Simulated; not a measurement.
Two isomers of C2H8N2Si: A = `CN(C)[Si]N`, B = `CNC(=N)[SiH3]`.

Computed with an electronic-structure code on PBE0-D4/def2-TZVP structures; ΔE is electronic, products minus reactants. CCSD(T)/CBS adds triple-zeta CCSD(T) − MP2 to the extrapolated MP2 energy (def2 sets, frozen cores). DFT in def2-TZVPP. B3LYP here is the variant with VWN-RPA as its local correlation; programs differ in this. Each species was taken in one conformer, which may not be the lowest.

Which is lower in electronic energy at CCSD(T)/CBS, and by how much? (Estimate.)

The program gave: A, by 123.2 kJ/mol.

Give E(B) − E(A) in kJ/mol with PBE-D4, r2SCAN-D4, CCSD/def2-TZVPP, PBE0-D4, BLYP-D4, CCSD(T)/def2-TZVPP, B3LYP. (An estimate is asked.)

The program gave: PBE-D4 108.1, r2SCAN-D4 105.5, CCSD/def2-TZVPP 125.1, PBE0-D4 114.4, BLYP-D4 110.4, CCSD(T)/def2-TZVPP 122.0, B3LYP 111.4. None reverses the order clearly.

Does the order hold for the free energy at 298.15 K (harmonic terms from PBE0-D4)? (Estimate.)

Computed: Yes: G(B) − G(A) = +101.8 kJ/mol, for one conformer each.

Largest T1 diagnostic: 0.014.

From BLYP to BHLYP (50 % exact exchange), in def2-TZVPP and without D4, E(B) − E(A) moves by +12.4 kJ/mol. Leaving LDA and LC-ωPBE aside and taking each functional with its dispersion term where it has one, the values, not all of them listed here, spread over 21.2 kJ/mol, from r2SCAN-D4 to ωB97M-V. LDA lies +13.4 kJ/mol from PBE without D4.

Wall-clock times of runs on species here (13 atoms): BLYP-D4/def2-TZVPP single point (2 runs), 2.2 to 2.9 s each; PBE0-D4/def2-TZVPP single point (2 runs), 3.1 to 4 s each; wB97M-V/def2-TZVPP single point (2 runs), 12 to 16 s each; CCSD(T)/def2-TZVPP single point (2 runs), 3.5 to 4.5 min each. They ran on 4 threads of Arm Neoverse V1 or Arm Neoverse V2. The hosts were shared, and the program was a development build.
